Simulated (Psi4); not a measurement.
H$_{2}$B$_{3}$O$_{3}$, charge +1, singlet, geometry from GFN2-xTB (a state made from the parent by changing its charge), with bond 7-3 (H–B) at 2.0 times its length. The run is spin-restricted (closed shell); at such a stretched bond a broken-symmetry or triplet state may lie lower.

Input for Psi4:
```
memory 2 GB

molecule {
1 1
  B     0.72387614    0.90392804   -0.38344766
  O     1.41431726   -0.11865210   -0.12439755
  B     0.56999882   -1.20043782    0.33195212
  O    -0.72807142   -0.90916684    0.38566996
  B    -1.34809318    0.22880569    0.08021571
  O    -0.47623294    1.29006897   -0.37251928
  H     1.58821038   -3.21711466    0.88259524
  H    -2.48811664    0.44929637    0.13910038
}

set basis sto-3g

energy('r2scan')
print_variables()
```

Q: What is the computed total energy (R2SCAN/STO-3G in Psi4)?

A: -297.0676 Eh

Q: What is the computed number of basis functions (R2SCAN/STO-3G)?

A: 32

Q: What is the nuclear repulsion energy at this geometry (the same for any functional or all-electron basis)?

A: 193.5845 Eh

Q: Roughly what does it cost on one core?

A: around 12 core-seconds (rough).
